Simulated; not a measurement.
Input (B3LYP-D3(BJ)/def2-TZVP):

Input:
```yaml
crystal:
  periodic: [false, false, false]
  atoms:
    - {symbol: I, position_ang: [0.04354579, -0.05282257, -1.69035331]}
    - {symbol: I, position_ang: [-0.09406547, 0.07798337, 1.71990594]}
basis:
  gaussian:
    orbitals: def2-TZVP
hamiltonian:
  xc: b3lyp
  dispersion: d3bj
total_charge: -1
magnetization: {spin_polarized: true, initial_magnetization: 1}
relax: {f_tol: 0.002, max_steps: 150}
```

End of the output:

```
mean field -16210.50403727 eV, -595.7250354953 hartree, gradient 2.0e-5 eV, S^2 0.752666; 0 other end points of the search recorded, 0 dependent functions left out
the calculation of the forces begins
reference -16210.50422423 eV, -595.7250423661 hartree; 26, 25 occupied and 74, 75 virtual orbitals, 822 factors
relax step   6: F+E_penalty+E_count = -16210.60519644 eV  Δ(F+E_penalty+E_count) = -1.959e-6 eV  max|allowed force component| = 8.223e-6 eV/Å  Δτ_max = 0.0007 Å  (33 SCF iters, accepted)
integrals: 0.03 GiB planned
822 factors; their error is unknown
mean field: 0.43 GiB planned
mean field evaluation 64: about -16210.5040 eV, gradient 2.0e-5 eV
mean field -16210.50403727 eV, -595.7250354953 hartree, gradient 2.0e-5 eV, S^2 0.752666; 2 other end points of the search recorded, 0 dependent functions left out
the calculation of the forces begins
reference -16210.50422423 eV, -595.7250423661 hartree; 26, 25 occupied and 74, 75 virtual orbitals, 822 factors
Total energy: -16210.60538341 eV, -595.7287598972 hartree
Atom 0 at     0.041831    -0.051193    -1.647860 Å, force    -0.000000     0.000000     0.000008 eV/Å
Atom 1 at    -0.092351     0.076353     1.677412 Å, force     0.000000    -0.000000    -0.000008 eV/Å
Dipole moment:    -0.000000    -0.000000     0.000000 e Å
```
